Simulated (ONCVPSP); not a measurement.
**Scattering properties, ONCV potential for Tm**

Tm (Z = 69), optimised norm-conserving Vanderbilt (ONCV), made with ONCVPSP 4.0.1 (LDA (Perdew-Zunger), fully relativistic). Core [Xe], reference 4f13 6s1.75 (charge +0.25). Waves: 6s: rc 3.55 bohr, ncon 4, nbas 8, qcut 2.4 1/bohr, 1 projector; p scattering state at 0.31 Ha: rc 3.55 bohr, ncon 3, nbas 7, qcut 1.9 1/bohr, 2 projectors, debl 2.2 Ha; d scattering state at 0.09 Ha: rc 2.75 bohr, ncon 4, nbas 7, qcut 3 1/bohr, 2 projectors, debl 1.5 Ha; 4f: rc 1.25 bohr, ncon 4, nbas 9, qcut 13.6 1/bohr, 1 projector. Local part: polynomial inside 1.15 bohr (lpopt 5, dvloc0 2 Ha). Core correction: none.

Open shells are filled in proportion to 2j + 1.

In the p channel the program set the typed energies aside and used 0.050, 2.250 Ha (j = l + 1/2; the other j can differ). In the d channel the program set the typed energies aside and used 0.050, 1.550 Ha (j = l + 1/2; the other j can differ).

The phase is arctan(r·R′/R) of the radial function R(r), unwrapped; energies in Ha, scanned from -2 to 5 Ha. A pole is an energy at which the radial function vanishes at the test radius. The pseudo phase is shifted by a multiple of π to meet the all-electron one at the reference energy, and phase errors are pseudo minus all-electron; the curves can meet again beyond the range given. Levels narrower than the energy grid can be missing from the lists of poles.

```json
{"channel": "s", "radius (bohr)": "3.61", "reference energy (Ha)": "-0.20", "poles, all-electron": "0.30, 2.60", "poles, pseudo": "0.35, 2.61", "unbroken range about the reference energy with phases within 0.05 rad": "below -0.1", "phase error 1 Ha above the reference energy (rad)": "+0.059"}
{"channel": "p3/2", "radius (bohr)": "3.61", "reference energy (Ha)": "0.05", "poles, all-electron": "-0.98, 0.80, 3.27", "poles, pseudo": "0.75, 2.84, 4.21", "unbroken range about the reference energy with phases within 0.05 rad": "-0.8 to 1.3", "phase error 1 Ha above the reference energy (rad)": "-0.024"}
{"channel": "p1/2", "radius (bohr)": "3.61", "reference energy (Ha)": "0.05", "poles, all-electron": "-1.20, 0.67, 3.06", "poles, pseudo": "0.63, 2.82, 4.17", "unbroken range about the reference energy with phases within 0.05 rad": "-1.1 to 1.2", "phase error 1 Ha above the reference energy (rad)": "-0.030"}
{"channel": "d5/2", "radius (bohr)": "2.79", "reference energy (Ha)": "0.05", "poles, all-electron": "0.38, 3.31", "poles, pseudo": "0.39, 3.41", "unbroken range about the reference energy with phases within 0.05 rad": "below 4.3", "phase error 1 Ha above the reference energy (rad)": "+0.002"}
{"channel": "d3/2", "radius (bohr)": "2.79", "reference energy (Ha)": "0.05", "poles, all-electron": "0.35, 3.24", "poles, pseudo": "0.35, 3.35", "unbroken range about the reference energy with phases within 0.05 rad": "below 4.2", "phase error 1 Ha above the reference energy (rad)": "+0.003"}
{"channel": "f7/2", "radius (bohr)": "1.27", "reference energy (Ha)": "-0.16", "poles, all-electron": "0.45", "poles, pseudo": "0.49", "unbroken range about the reference energy with phases within 0.05 rad": "below 1.4", "phase error 1 Ha above the reference energy (rad)": "+0.026"}
{"channel": "f5/2", "radius (bohr)": "1.27", "reference energy (Ha)": "-0.20", "poles, all-electron": "0.38", "poles, pseudo": "0.42", "unbroken range about the reference energy with phases within 0.05 rad": "-0.9 to 1.3", "phase error 1 Ha above the reference energy (rad)": "+0.026"}
```

Note: ghosts flagged at negative energy: s at -223.3 eV, p3/2 at -37.2 eV, p1/2 at -30.7 eV, s at -2.36 eV (a further GHOST(-) flag falls on a real empty level of the atom); GHOST(+) flagged for p3/2 at 82.9 eV, d5/2 at 211.0 eV, d3/2 at 217.7 eV. A true bound ghost makes a file unfit for plane-wave use.

Phases in the p1/2 channel:

```csv
E (Ha),all-electron,pseudo
-1.98,1.395,-1.745
-1.80,1.383,-1.756
-1.62,1.367,-1.770
-1.44,1.343,-1.788
-1.26,1.266,-1.812
-1.08,-1.807,-1.824
-0.90,-1.862,-1.874
-0.72,-1.927,-1.937
-0.54,-2.038,-2.046
-0.36,-2.275,-2.283
-0.18,-2.959,-2.961
0.00,-3.992,-3.994
0.18,-4.404,-4.410
0.36,-4.570,-4.579
0.54,-4.663,-4.675
0.72,-4.730,-4.746
0.90,-4.792,-4.813
1.08,-4.864,-4.897
1.26,-4.975,-5.035
1.44,-5.232,-5.388
1.62,-6.239,-6.574
1.80,-7.307,-7.360
1.98,-7.576,-7.583
2.16,-7.682,-7.682
2.34,-7.740,-7.741
2.52,-7.779,-7.785
2.70,-7.808,-7.824
2.88,-7.832,-7.873
3.06,-7.854,-7.994
3.24,-7.874,-10.419
3.42,-7.896,-10.862
3.60,-7.920,-10.925
3.78,-7.951,-10.955
3.96,-7.995,-10.976
4.14,-8.068,-10.993
4.32,-8.232,-11.008
4.50,-8.877,-11.024
4.68,-10.321,-11.040
4.86,-10.690,-11.059
```

Time and hardware: the ONCVPSP run behind this took 8.2 s of wall time on one thread (processor not recorded).
